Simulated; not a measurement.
Reactions of C2H7FGaN (`C[N]([GaH2])CF`).

Program: an electronic-structure code. Geometries: PBE0-D4/def2-TZVP. ΔE: electronic, gas phase. CBS: MP2 limit from def2 TZ/QZ plus the TZ coupled-cluster correction, frozen cores. This one scheme is used for every species, atoms too. For atomizations the MP2-based limit and the directly extrapolated one differ by several kJ/mol either way, and by 10 to 25 for some Ge, Se and Sn compounds, so smaller differences from it don't rank the levels. No spin–orbit coupling; open shells (•) take unrestricted orbitals. Spin–orbit coupling would lower the free atoms: a little for C, F; clearly for Ga. Elements past krypton have def2 core potentials. Bonds to Ga, Ge, Te are less sure, by a few kJ/mol each and by 10 to 20 or more in all where they break to atoms, as the def2 sets lack core-valence functions. Scalar relativity is left out up to krypton. One conformer a species, not always the lowest.

Q: Order these by ΔE at CCSD(T)/CBS, lowest first. (An estimate is asked.)
A. `C[N]([GaH2])CF` + `[BH2][GeH2][F]` → `[BH2][GeH]([F])[GaH2]` + `CNCF`
B. `C[N]([GaH2])CF` → `[CH]F` + `C[NH][GaH2]`
C. `C[N]([GaH2])CF` + H₂ → `C[N](C)[GaH2]` + H–F
D. `C[N]([GaH2])CF` + `CC=O` → `C[C](=O)[GaH2]` + `CNCF`
E. `C[N]([GaH2])CF` → 2 C• + F• + Ga• + 7 H• + N•
F. `C[N]([GaH2])CF` + `CB[TeH]` → `C[B]([GaH2])[TeH]` + `CNCF`
G. `C[N]([GaH2])CF` + `OC(F)(F)F` → `FCOC(F)(F)F` + `C[NH][GaH2]`

A: C (-72.7 kJ/mol), A (+14.3 kJ/mol), G (+34.6 kJ/mol), F (+61.7 kJ/mol), D (+73.1 kJ/mol), B (+377.9 kJ/mol), E (+4126.2 kJ/mol).

Largest T1 diagnostic: 0.018, for `[CH]F`.

Wall times of runs on species here (2 to 12 atoms): PBE0-D4/def2-TZVP relaxation (15 runs), 0.15 s to 2.7 min each; PBE0-D4/def2-TZVP vibrational analysis (15 runs), 0.15 s to 3.2 min each. They ran on 2 to 4 threads of various AMD EPYC, Arm Neoverse and Intel Xeon processors (where recorded). Some hosts were shared, and the program was a development build.
